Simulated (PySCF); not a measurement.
## Structure elucidation problem

The spectra below were simulated for a compound C$_{5}$H$_{10}$FNSi$_{2}$.

¹H NMR (500 MHz, computed): δ 10.30 (br s, 1H), 8.13 (m, 1H), 7.45 (m, 1H), 7.24 (m, 1H), 5.52 (m, 1H), 4.61 (m, 1H), 4.46 (m, 1H), 4.37 (m, 1H), 4.10 (m, 1H), 1.88 (m, 1H).

¹³C{¹H} NMR (computed): δ 175.2 (CH), 156.1 (CH), 149.7 (CH), 86.7 (CH), 43.8 (CH).

- NMR shieldings at PBE0/pcSseg-1/GIAO
- coordinates at the GFN2-xTB level
- run in PySCF 2.14.0 with density-fitted response routines
- non-relativistic Hamiltonian, in vacuum, one conformer

Scale: ¹H (σref 31.72), ¹³C (σref 186.93) vs TMS (reference shieldings calculated alike).

Problem. What is the structure?

Solution. 
- The formula gives 3 degrees of unsaturation (1 ring in the answer).
- 5 carbon signals for 5 carbons: no two carbons are equivalent.
- Carbon types of the structure: 5 × CH, leaving 5 H on heteroatoms.
- δC 175.2: C=N carbon.
- δC 156.1, 149.7: alkene CH; the olefinic region.
- δC 86.7: sp3 CH bonded to F and Si; the inductive effect lowers its shielding.
- δH 10.30: hydrogen on an imine nitrogen; labile proton, position sensitive to the medium.
- δH 7.45, 7.24: hydrogen on an alkene CH; olefinic region.
- δH 5.52: hydrogen on an sp3 CH bonded to F and Si; its carbon carries F, which withdraws density.
- δH 4.61, 4.46, 4.37, 4.10: hydrogen on a silicon bonded to 2 C, in a 6-membered ring.

These data were computed for SMILES C1=C[SiH2][C@@H](/C=N\[H])[C@@H](F)[SiH2]1.

The data come from this structure; uniqueness wasn't tested.

Exchangeable OH/NH protons stand at their gas-phase positions; hydrogen bonding in a real sample shifts them, mostly to higher δ. Splittings by ¹⁹F in the carbon and heteronuclear signals aren't shown, as no couplings were computed. Shifts are as computed. Against solution values, carbons near 30 ppm lie about +3 ppm off and those near 130 ppm about +5 ppm. Of 1309 compounds with measured shifts, 239 miss one by over three times the rms of a fit or turn the order of signals round; such compounds aren't used in these exercises. Multiplicities follow the n + 1 count of equivalent neighbours, as no J values were calculated; m marks all less simple cases, F and P coupling included.

Time and hardware: the PBE0/pcSseg-1 NMR shielding run behind this (19 atoms in its input) took 60 s on one thread of Arm Neoverse V1, with a peak memory of 0.95 GiB. The host was shared with other jobs, which can slow a run.
